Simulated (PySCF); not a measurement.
Isomers of C6H12F2OSi, one GFN2-xTB conformer each. Single-point energies are computed at PBE0/pcSseg-1 (PySCF, gas phase, no added dispersion term), electronic only.

Question: Rank them by PBE0/pcSseg-1 energy, lowest first (kcal/mol).
A. `[F:1][SiH2:2][C@@H:3]1[CH2:4][CH2:5][CH2:6][O:7][C@@H:8]([F:9])[CH2:10]1` with F1–Si2–C3–C4 180°, Si2–C3–C4–C5 -59°, C3–C4–C5–C6 -53°, C4–C5–C6–O7 71°, C5–C6–O7–C8 -96°
B. `[F:1][CH:2]([F:3])[O:4][C@H:5]1[CH2:6][CH2:7][CH2:8][SiH2:9][CH2:10]1` with F1–C2–O4–C5 -87°, C2–O4–C5–C6 77°, O4–C5–C6–C7 50°, C5–C6–C7–C8 67°, C6–C7–C8–Si9 -57°, C7–C8–Si9–C10 46°
C. `[OH:1][C@@H:2]1[CH2:3][C@@H:4]([CH2:5][F:6])[SiH2:7][C@@H:8]1[CH2:9][F:10]` with H–O1–C2–C3 -54°, C3–C4–C5–F6 67°, Si7–C8–C9–F10 57°, O1–C2–C3–C4 -61°, C2–C3–C4–C5 -154°, C3–C4–Si7–C8 1°, C4–Si7–C8–C9 148°
D. `[CH3:1][CH:2]([CH3:3])[C@@H:4]([SiH3:5])[C:6](=[O:7])[CH:8]([F:9])[F:10]` with C1–C2–C4–Si5 -56°, C2–C4–C6–O7 -44°, C4–C6–C8–F9 -61°
E. `[F:1][CH2:2][C@@H:3]1[CH2:4][C@@H:5]([F:6])[O:7][CH2:8][CH2:9][SiH2:10]1` with F1–C2–C3–C4 -61°, C2–C3–C4–C5 -172°, C3–C4–C5–F6 -57°, C4–C5–O7–C8 -126°, C5–O7–C8–C9 79°
F. `[CH3:1][CH2:2][O:3][C:4]1([CH:5]([F:6])[F:7])[CH2:8][SiH2:9][CH2:10]1` with C1–C2–O3–C4 160°, C2–O3–C4–C5 64°, O3–C4–C5–F6 166°, O3–C4–C8–Si9 -131°, C4–C8–Si9–C10 11°, C8–Si9–C10–C4 -11°, O3–C4–C10–Si9 136°
G. `[CH3:1][O:2][C@:3]([CH3:4])(/[CH:5]=[C:6](/[CH3:7])[F:8])[SiH2:9][F:10]` with C1–O2–C3–C4 51°, O2–C3–C5–C6 -177°, O2–C3–Si9–F10 -69°
H. `[F:1][CH2:2][CH2:3][C@:4]1([F:5])[CH2:6][O:7][CH2:8][CH2:9][SiH2:10]1` with F1–C2–C3–C4 -72°, C2–C3–C4–F5 -65°, C3–C4–C6–O7 -179°, C4–C6–O7–C8 70°, C6–O7–C8–C9 -74°, O7–C8–C9–Si10 59°
I. `[CH3:1][O:2][SiH2:3][C@@:4]1([F:5])[CH2:6][CH2:7][C@@H:8]([F:9])[CH2:10]1` with C1–O2–Si3–C4 177°, O2–Si3–C4–F5 -68°, Si3–C4–C6–C7 159°, C4–C6–C7–C8 -39°, C6–C7–C8–F9 -88°, C7–C8–C10–C4 -10°

Answer: A (0.0), I (21.5), B (22.1), G (26.7), E (37.5), C (39.1), D (42.0), H (44.3), F (50.3).

As drawn, the lowest has an Si–F bond, which the highest lacks; the highest has a four-membered ring and two fluorines on one carbon, which the lowest lacks. Neighbours under 2.5 kcal/mol apart (CO[SiH2][C@@]1(F)CC[C@@H](F)C1 and FC(F)O[C@H]1CCC[SiH2]C1; FC[C@@H]1C[C@@H](F)OCC[SiH2]1 and O[C@@H]1C[C@@H](CF)[SiH2][C@@H]1CF; CC(C)[C@@H]([SiH3])C(=O)C(F)F and FCC[C@]1(F)COCC[SiH2]1) can change places with a better method, another conformer or zero-point energy. GFN2-xTB itself gives, in the same order: 0.0, 12.5, 42.6, 29.0, 49.3, 51.6, 56.0, 53.9, 63.2. Both levels put the same isomer lowest; measured from each level's own lowest isomer, the values differ by up to 20.5 kcal/mol (FC(F)O[C@H]1CCC[SiH2]C1: 42.6 against 22.1).

Question: Which frontier levels, dipoles and rotational constants go with these structures?

Answer: 
```
                            SMILES  HOMO (eV, PBE0/pcSseg-1)  LUMO (eV)  dipole (D)       A, B, C (MHz)
     F[SiH2][C@@H]1CCCO[C@@H](F)C1                     -8.20       0.15        3.27  1447, 968.0, 737.0
    CO[SiH2][C@@]1(F)CC[C@@H](F)C1                     -8.01       0.57        1.46  2298, 597.6, 580.1
           FC(F)O[C@H]1CCC[SiH2]C1                     -8.01       0.93        3.07  1871, 741.1, 656.9
       CO[C@](C)(/C=C(/C)F)[SiH2]F                     -6.96       0.12        3.55  1437, 790.9, 617.4
     FC[C@@H]1C[C@@H](F)OCC[SiH2]1                     -7.91       1.05        1.95  1808, 836.5, 662.5
O[C@@H]1C[C@@H](CF)[SiH2][C@@H]1CF                     -7.99       0.77        4.12  1744, 764.8, 627.9
     CC(C)[C@@H]([SiH3])C(=O)C(F)F                     -7.61      -1.43        1.37  1368, 903.4, 696.3
            FCC[C@]1(F)COCC[SiH2]1                     -7.37       1.00        1.71  1940, 826.6, 684.8
             CCOC1(C(F)F)C[SiH2]C1                     -7.49       0.34        1.08  1561, 865.7, 660.7
```

Question: As an exercise, what shares would exp(−E/RT) give at 2000 K from these electronic energies alone (no entropy, no degeneracies)?

Answer: RT = 3.974 kcal/mol: F[SiH2][C@@H]1CCCO[C@@H](F)C1 99.0 %, CO[SiH2][C@@]1(F)CC[C@@H](F)C1 0.4 %, FC(F)O[C@H]1CCC[SiH2]C1 0.4 %, CO[C@](C)(/C=C(/C)F)[SiH2]F 0.1 %, FC[C@@H]1C[C@@H](F)OCC[SiH2]1 under 0.1 %, O[C@@H]1C[C@@H](CF)[SiH2][C@@H]1CF under 0.1 %, CC(C)[C@@H]([SiH3])C(=O)C(F)F under 0.1 %, FCC[C@]1(F)COCC[SiH2]1 under 0.1 %, CCOC1(C(F)F)C[SiH2]C1 under 0.1 %.

Time and hardware: 9 timed runs behind this (PBE0/pcSseg-1 NMR shielding; inputs of 22 atoms) needed 63 s to 3.8 min of wall time each (median 2.6 min), on one thread of Arm Neoverse V1 or Intel Xeon at 2.5 GHz (where recorded). Some hosts were shared with other jobs, which can slow a run.
